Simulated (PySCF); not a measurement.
Metal–ligand bonds in Cd(F)1–Y. All species are isolated molecules in the gas phase. One relaxed conformer stands for each flexible species; it need not be the lowest. Multiplicities are imposed; where one is given, others were not computed. Strings in code marks are SMILES.

The HOMO from two functionals at the same geometries (BP86-D3(BJ)/def2-SVP), both in PySCF: PBE-D3(BJ)/def2-TZVP and B3LYP-D3(BJ)/def2-TZVP. B3LYP has the VWN-RPA correlation part, as in Gaussian. 

| species | PBE-D3(BJ)/def2-TZVP (eV) |
|---|---|
| Y = Cl | -7.70 |
| Y = F ([Cd(F)2]) | -8.15 |
| Y = OH ([Cd(F)(OH)]) | -6.83 |
| Y = NH2 ([Cd(F)(NH2)]) | -6.27 |
| Y = CH3 ([Cd(F)(CH3)]) | -7.36 |
| Y = N(CH3)2 ([Cd(F)(N(CH3)2)]) | -4.98 |

Question: What does B3LYP-D3(BJ)/def2-TZVP give for each?

Answer: 
- Y = Cl: -8.85
- Y = F ([Cd(F)2]): -9.81
- Y = OH ([Cd(F)(OH)]): -8.26
- Y = NH2 ([Cd(F)(NH2)]): -7.40
- Y = CH3 ([Cd(F)(CH3)]): -8.28
- Y = N(CH3)2 ([Cd(F)(N(CH3)2)]): -6.03
Over these rows, drawn at random from the members with no instability flagged (it was tested for open shells, ions and some series alone), PBE minus B3LYP-D3(BJ): mean +1.22 eV, from +0.93 eV to +1.66 eV.
